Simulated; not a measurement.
Spin polarisation of the 5f9 shell in the berkelium ion Bk+. Start: [Rn] 5f(up 4.5, down 4.5) 7s(up 0.5, down 0.5); electrons of 5f are moved from spin down to spin up, other shells keep equal spins. Calculated with a radial shooting solver on a logarithmic mesh with Libxc functionals: scalar-relativistic Kohn-Sham, PBE, spin-polarised, spherical densities, point nucleus.

| moment (Bohr magnetons) | E - E(0) (eV) | e(5f up) (eV) | e(5f down) (eV) | 7s down minus up (eV) |
|---|---|---|---|---|
| 0 | 0.000 | -10.091 | -10.091 | 0.000 |
| 1 | -0.137 | -10.356 | -9.806 | 0.071 |
| 2 | -0.550 | -10.600 | -9.501 | 0.143 |
| 3 | -1.237 | -10.825 | -9.175 | 0.215 |
| 4 | -2.199 | -11.027 | -8.828 | 0.288 |
| 5 | -3.437 | -11.208 | -8.459 | 0.364 |

At moment 5 the spin-polarisation energy is -3.437 eV and the 5f exchange splitting 2.749 eV, that is 0.550 eV per Bohr magneton; E = -I m^2/4 would give I = 0.550 eV.

Timing: 6 timed runs behind this took 0.62 to 0.99 s of wall time each (median 0.92 s), on one thread (processor not recorded).
